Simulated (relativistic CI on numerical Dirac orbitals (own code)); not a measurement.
Radial parameters of Og24+

These numbers are calculated, not measured: Dirac-Coulomb-Breit CI, separate exchange-only KLI orbitals for each configuration, model QED (radiative potential, 1s self-energy scaled to tabulated hydrogen-like ionisation energies up to Z = 110 and extrapolated), unscaled Slater integrals (own radial code, finite nucleus).

Slater integrals F^k, G^k are unscaled and averaged over j, outside the closed core [Xe] 4f14 5d10 6p6; ζ comes from projecting the Hamiltonian with its Breit term on Σ l·s of the shell.

- 5f8 6s2: F^2(5f,5f) = 180140, F^4(5f,5f) = 122330, F^6(5f,5f) = 92009, ζ(5f) = 25520 cm⁻¹; <r>(5f) = 0.5662, <r^2>(5f) = 0.3653 (bohr units).
- 5f10: F^2(5f,5f) = 178960, F^4(5f,5f) = 121470, F^6(5f,5f) = 91334, ζ(5f) = 25042 cm⁻¹; <r>(5f) = 0.5701, <r^2>(5f) = 0.3704 (bohr units).
- 5f9 6s: F^2(5f,5f) = 179550, F^4(5f,5f) = 121900, F^6(5f,5f) = 91672, ζ(5f) = 25280, G^3(5f,6s) = 69479 cm⁻¹; <r>(5f) = 0.5681, <r^2>(5f) = 0.3678, <r>(6s) = 0.7464, <r^2>(6s) = 0.6181 (bohr units).

Averages of the first 7 configurations, taken without configuration mixing, which lowers the lowest level and can move excited configurations by several eV; other configurations of the list can lie among them:

| Configuration | Parity | States | Average energy above the lowest level (eV) |
| --- | --- | --- | --- |
| 5f8 6s2 | even | 3003 | 34.6 |
| 5f10 | even | 1001 | 119.5 |
| 5f9 6s | odd | 4004 | 75.6 |
| 5f9 7s | odd | 4004 | 393.7 |
| 5f7 6s2 7s | odd | 6864 | 315.4 |
| 5f6 6s2 7s2 | even | 3003 | 607.0 |
| 5f8 7s2 | even | 3003 | 678.6 |

Cost: the calculation behind this took 1.6 s of wall time on one thread (processor not recorded).
